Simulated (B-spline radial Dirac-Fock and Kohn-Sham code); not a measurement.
## Internal conversion coefficients of Pa at 1030 keV

Z = 91 (protactinium), transition energy 1030 keV. These are calculated numbers from a radial atomic solver; the model is a Dirac-Hartree-Slater potential of the neutral atom with a Latter tail (no hole, which puts coefficients of high multipoles low close above an edge), finite nucleus with surface currents. Subshells that would emit electrons below 1 keV are left out, and so is internal pair formation.

Input of the calculation (task.json; shells as n, l, electrons):

```json
{"items": [{
  "Z": 91,
  "q": 0,
  "cfg": [[1, 0, 2], [2, 0, 2], [2, 1, 6], [3, 0, 2], [3, 1, 6], [3, 2, 10], [4, 0, 2], [4, 1, 6], [4, 2, 10], [4, 3, 14], [5, 0, 2], [5, 1, 6], [5, 2, 10], [5, 3, 2], [6, 0, 2], [6, 1, 6], [6, 2, 1], [7, 0, 2]],
  "A": 231,
  "rrms": 5.6995,
  "do": "conversion",
  "gamma": [1030.0],
  "edges": {"K": 112601.0, "L1": 21105.0, "L2": 20314.0, "L3": 16733.0, "M1": 5367.0, "M2": 5001.0, "M3": 4174.0, "M4": 3611.0, "M5": 3442.0, "N1": 1387.0, "N2": 1224.0, "N3": 1007.0, "N4": 743.0, "N5": 708.0, "N6": 371.0, "N7": 360.0, "O1": 310.0, "O2": 232.0, "O3": 187.0, "O4": 94.0, "O5": 94.0}
}]}
```

Launch: `python xray2_run.py task.json out`

| subshell | electron energy (keV) | E2 | E3 | M1 | M2 | M4 |
| --- | --- | --- | --- | --- | --- | --- |
| K | 917.40 | 0.00762 | 0.0166 | 0.0271 | 0.0612 | 0.177 |
| L1 | 1008.89 | 0.00124 | 0.00319 | 0.00450 | 0.0113 | 0.0419 |
| L2 | 1009.69 | 0.000477 | 0.00234 | 0.000527 | 0.00168 | 0.0106 |
| L3 | 1013.27 | 9.08e-05 | 0.000272 | 2.20e-05 | 0.000148 | 0.00461 |
| M1 | 1024.63 | 0.000293 | 0.000781 | 0.00107 | 0.00272 | 0.0106 |
| M2 | 1025.00 | 0.000128 | 0.000637 | 0.000141 | 0.000456 | 0.00293 |
| M3 | 1025.83 | 2.56e-05 | 7.78e-05 | 6.12e-06 | 4.26e-05 | 0.00139 |
| M4 | 1026.39 | 2.71e-07 | 9.83e-07 | 5.85e-08 | 5.87e-07 | 2.75e-05 |
| M5 | 1026.56 | 1.78e-07 | 5.08e-07 | 7.17e-08 | 1.38e-07 | 4.58e-06 |
| N1 | 1028.61 | 7.99e-05 | 0.000214 | 0.000291 | 0.000746 | 0.00292 |
| N2 | 1028.78 | 3.49e-05 | 0.000174 | 3.83e-05 | 0.000124 | 0.000803 |
| N3 | 1028.99 | 6.96e-06 | 2.12e-05 | 1.66e-06 | 1.16e-05 | 0.000383 |
| N4 | 1029.26 | 8.34e-08 | 3.03e-07 | 1.80e-08 | 1.81e-07 | 8.55e-06 |
| N5 | 1029.29 | 5.41e-08 | 1.56e-07 | 2.18e-08 | 4.19e-08 | 1.42e-06 |
| N6 | 1029.63 | 6.24e-11 | 2.11e-10 | 1.96e-11 | 5.36e-11 | 3.12e-09 |
| N7 | 1029.64 | 1.16e-10 | 2.40e-10 | 5.37e-11 | 8.94e-11 | 4.31e-10 |
| total |  | 0.0100 | 0.0244 | 0.0338 | 0.0787 | 0.254 |

Q: For a pure M2 transition, what fraction of decays emits a photon?

A: 1/(1 + α) = 0.927 with the total α = 0.0787; the total includes the outer subshells that are not listed, and pair formation is not counted.
